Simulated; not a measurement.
## Interaction energy ladder

The pair of Ag⁺ (SMILES [Ag+], atom 1) and CH$_{2}$O$_{2}$ (SMILES OC=O, atoms 2–6), both closed shells, in one local arrangement (a lower one may exist), relaxed at PBE0-D4/def2-TZVP:

Ag1  (-0.433, -0.439, -2.800)
O2  (0.366, 0.358, 1.416)
C3  (-0.180, -0.159, 0.365)
O4  (0.150, 0.124, -0.778)
H5  (1.064, 0.992, 1.176)
H6  (-0.967, -0.875, 0.622)
(Å)

Basis: def2-TZVPPD, with def2-QZVPPD for the basis limit; cores frozen in the correlated methods. Filled d shells of the heavier atoms are correlated. Core potentials replace the inner electrons of the atoms past krypton. B3LYP uses VWN-RPA correlation. Extrapolation: Hartree–Fock as exp(−7.88 √X), correlation as X^−2.97. Interaction energies count from these two fragments, frozen as in the pair, with the counterpoise correction; negative means bound.

(1) What is the interaction energy by CCSD(T) at an estimated basis limit (MP2 extrapolated from triple and quadruple zeta, plus CCSD(T) − MP2 in triple zeta)? (Judge from chemistry; the value comes from the calculation.)

(2) Which atoms make the shortest contact between the fragments?

No T1 diagnostic of these runs exceeds 0.018.

Results:

(1) The calculation gives: -35.08 kcal/mol. Hartree–Fock alone gives -27.46 kcal/mol at the basis limit. It counts from the two fragments frozen as in the pair.

The same quantity by other methods in triple zeta, and each one's difference from that estimate:
| method | E_int (kcal/mol) | difference |
| --- | --- | --- |
| PBE-D4 | -38.82 | -3.73 |
| revPBE-D4 | -35.92 | -0.84 |
| BLYP-D4 | -38.76 | -3.68 |
| r2SCAN-D4 | -39.37 | -4.29 |
| B97M-V | -37.67 | -2.58 |
| PBE0-D4 | -36.11 | -1.02 |
| B3LYP-D4 | -36.99 | -1.91 |
| HSE06-D4 | -36.04 | -0.96 |
| wB97X-V | -35.07 | 0.02 |
| wB97M-V | -34.79 | 0.29 |
| B2PLYP | -34.40 | 0.68 |
| HF | -27.02 | 8.06 |
| MP2 | -32.84 | 2.25 |
| CCSD | -31.43 | 3.66 |
| CCSD(T) | -32.09 | 3.00 |
Differences are method less estimate.

(2) Ag1 and O4, 2.18 Å apart.

Energy to bend the free fragments (PBE0-D4 minima) into their shapes in the pair, CCSD(T)/def2-TZVPPD: CH$_{2}$O$_{2}$ 1.89 kcal/mol. This must be added to the interaction energy to get the binding energy from relaxed fragments.

Basis-set superposition shift (counterpoise-corrected less uncorrected): CCSD(T) 1.86; MP2 1.74; HF 0.06; PBE0-D4 0.07; wB97M-V 0.08 kcal/mol.

For scale, one of the runs: CCSD(T)/def2-TZVPPD, 207 basis functions, launched by `dft run in.yaml --threads 4 --pin off --events-out ev --progress --plain --max-ram 9574MiB`. Hardware: 4 CPU threads of an AMD EPYC 9R45, shared host. Wall time 45 s; peak host memory 3.4 GiB.
